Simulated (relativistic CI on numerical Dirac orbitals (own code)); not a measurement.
# Slater and spin-orbit integrals, Ts⁴⁷⁺

These numbers are calculated, not measured: Dirac-Coulomb-Breit CI, orbitals from a KLI potential per configuration, a model potential for QED, unscaled Slater integrals (own radial code, finite nucleus).

Slater integrals F^k, G^k are unscaled and averaged over j, outside the closed core [Kr] 4d10 4f14; ζ comes from projecting the Hamiltonian with its Breit term on Σ l·s of the shell.

- 5s2 5p6 5d2: F^2(5d,5d) = 215830, F^4(5d,5d) = 149810, ζ(5d) = 174050 cm⁻¹; <r>(5d) = 0.4752, <r^2>(5d) = 0.2546 (bohr units).
- 5s2 5p6 5d 5f: ζ(5d) = 174250, F^2(5d,5f) = 209950, F^4(5d,5f) = 144280, G^1(5d,5f) = 255600, G^3(5d,5f) = 166490, G^5(5d,5f) = 122880, ζ(5f) = 34246 cm⁻¹; <r>(5d) = 0.4753, <r^2>(5d) = 0.2547, <r>(5f) = 0.4881, <r^2>(5f) = 0.2704 (bohr units).
- 5s2 5p5 5d3: ζ(5p) = 1.8749e+06, F^2(5d,5d) = 215910, F^4(5d,5d) = 149870, F^2(5p,5d) = 221010, G^1(5p,5d) = 266710, G^3(5p,5d) = 171320, ζ(5d) = 174670 cm⁻¹; <r>(5p) = 0.4389, <r^2>(5p) = 0.217, <r>(5d) = 0.475, <r^2>(5d) = 0.2544 (bohr units).

Task: Give the Racah parameters of the d shell in 5s2 5p6 5d2.

Result: B = F²/49 − 5F⁴/441 = 2706 cm⁻¹ and C = 35F⁴/441 = 11890 cm⁻¹.

Averages of the first 10 configurations, taken without configuration mixing, which lowers the lowest level and can move excited configurations by several eV; other configurations of the list can lie among them:

| Configuration | Parity | States | Average energy above the lowest level (eV) |
| --- | --- | --- | --- |
| 5s2 5p6 5d2 | even | 45 | 69.2 |
| 5s2 5p6 5d 5f | odd | 140 | 336.1 |
| 5s2 5p5 5d3 | odd | 720 | 407.4 |
| 5s2 5p6 5d 5g | even | 180 | 575.8 |
| 5s2 5p6 5d 6s | even | 20 | 425.9 |
| 5s2 5p5 5d2 5f | even | 3780 | 672.2 |
| 5s 5p6 5d3 | even | 240 | 773.6 |
| 5s2 5p6 5f 6s | odd | 28 | 694.0 |
| 5s2 5p5 5d2 5g | odd | 4860 | 912.1 |
| 5s2 5p6 5d 6p | odd | 60 | 595.0 |

Timing: the calculation behind this took 1.8 s on one thread of Arm Neoverse V2. The host was shared with other jobs.
